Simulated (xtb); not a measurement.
xtb input:

```bash
xtb mol.xyz --gfn 2 --sp --chrg 1 --uhf 0
```
mol.xyz:
```
7

Ge     0.20561840     0.18195587    -0.21402856
C     -0.93860242    -0.82525658     0.96663904
H      1.61218003     0.35669680     0.39971119
H      0.35780422    -0.55646748    -1.55579574
H     -0.38811164     1.58131263    -0.45497256
H     -1.53709267    -0.34655004     1.73158840
H     -0.99295420    -1.90604011     0.92854846
```

Problem. Predict the final energy.

Solution. -6.01619 Eh (GFN2-xTB).

This state (charge 1, singlet) is run at the relaxed geometry of the species with charge 0 and multiplicity 2.
